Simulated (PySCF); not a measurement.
Isomers of C4H6Se. Level of theory: PySCF, PBE0-D3(BJ)/def2-SVP geometry optimisation, gas phase. Energies are electronic, without zero-point or thermal terms, for one conformer each. No frequencies were run at this level. Point groups hold within 0.08 Å.

Question: Order them by energy at this level, lowest first, and give relative energies in kcal/mol.
A. `C1=CC[Se]C1`
B. `[CH:1]1=[CH:2][Se:3][CH2:4][CH2:5]1` with C1–C2–Se3–C4 12°, C2–Se3–C4–C5 -23°, Se3–C4–C5–C1 30°, C2–C1–C5–C4 -22°
C. `[Se:1]=[CH:2][CH:3]1[CH2:4][CH2:5]1` with Se1–C2–C3–C4 147°
D. `[CH3:1][C:2]#[C:3][CH2:4][SeH:5]` with C3–C4–Se5–H -59°
E. `[CH:1]#[C:2][CH2:3][Se:4][CH3:5]` with C2–C3–Se4–C5 -59°
F. `[CH2:1]=[C:2]([CH3:3])[CH:4]=[Se:5]` with C1–C2–C4–Se5 180°

Answer: A (0.0), B (0.9), F (15.0), C (21.2), D (32.6), E (40.5).

As drawn, the lowest has a C=C bond outside aromatic rings, which the highest lacks; the highest has a C≡C bond, which the lowest lacks. Neighbours under 2.5 kcal/mol apart (C1=CC[Se]C1 and C1=C[Se]CC1) can change places with a better method, another conformer or zero-point energy.

| SMILES | E (Eh) | E rel (kcal/mol) | dipole (D) | point group | A, B, C (MHz) |
| --- | --- | --- | --- | --- | --- |
| C1=CC[Se]C1 | -2556.69783 | 0.0 | 1.63 | C2v | 6296, 3059, 2114 |
| C1=C[Se]CC1 | -2556.69639 | 0.9 | 1.49 | C1 | 6545, 2988, 2139 |
| C=C(C)C=[Se] | -2556.67389 | 15.0 | 2.57 | Cs | 8640, 1610, 1369 |
| [Se]=CC1CC1 | -2556.66407 | 21.2 | 3.14 | Cs | 15742, 1245, 1224 |
| CC#CC[SeH] | -2556.64592 | 32.6 | 1.58 | – | 12566, 1038, 975.7 |
| C#CC[Se]C | -2556.63322 | 40.5 | 1.13 | C1 | 6318, 1944, 1636 |

Q: As an exercise, what shares would exp(−E/RT) give at 2000 K from these electronic energies alone (no entropy, no degeneracies)?

A: RT = 3.974 kcal/mol: C1=CC[Se]C1 54.8 %, C1=C[Se]CC1 43.7 %, C=C(C)C=[Se] 1.3 %, [Se]=CC1CC1 0.3 %, CC#CC[SeH] under 0.1 %, C#CC[Se]C under 0.1 %.

Run times: 6 timed runs behind this (PBE0-D3(BJ)/def2-SVP geometry optimisation; inputs of 11 atoms) needed 16 to 48 s of wall time each (median 29 s), on one thread of various AMD EPYC, Arm Neoverse and Intel Xeon processors (where recorded). Some hosts were shared, so the times are rough.
